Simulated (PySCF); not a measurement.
Unrelated species, one level of theory. Method used: TDDFT wB97X-D/def2-SVPD, vertical, gas phase, core orbitals frozen in the response (PySCF 2.14.0, density-fitted response routines). Geometries: GFN2-xTB; one conformer of each isolated species. Triplets are in the Tamm–Dancoff approximation.

Task: Rank by computed LUMO energy, lowest first.
A. `C=CCF`
B. `Cc1pcnn1C`
C. `N#CCC(=O)[SiH3]`
D. `C=CCNC(=O)C=O`
E. `P[SiH2]PC1CCC1`
F. `CCc1[nH]ncp1`

Result: D (-0.56 eV), C (-0.15 eV), F (1.25 eV), B (1.41 eV), E (1.65 eV), A (2.00 eV).

```tsv
SMILES	LUMO (eV)	gap (eV)	S1 (eV)	f (S1)	first f ≥ 0.01 (nm)	S1 mainly
C=CCNC(=O)C=O	-0.56	8.97	3.40	0.000	246	H→L (69%)
N#CCC(=O)[SiH3]	-0.15	9.38	3.55	0.001	181	H→L (96%)
CCc1[nH]ncp1	1.25	9.79	5.68	0.151	218	H→L (89%)
Cc1pcnn1C	1.41	9.80	5.68	0.162	218	H→L (89%)
P[SiH2]PC1CCC1	1.65	10.35	5.94	0.012	209	H→L+1 (61%)
C=CCF	2.00	11.65	7.64	0.032	162	H→L+1 (90%)
```

H and L stand for HOMO and LUMO.

Time and hardware: 6 timed runs behind this (TDDFT wB97X-D/def2-SVPD; inputs of 9 to 19 atoms) took 5 s to 1.8 min of wall time each (median 49 s), on one thread of Arm Neoverse N1 or Arm Neoverse V1 (where recorded). Some hosts were shared with other jobs, which can slow a run.
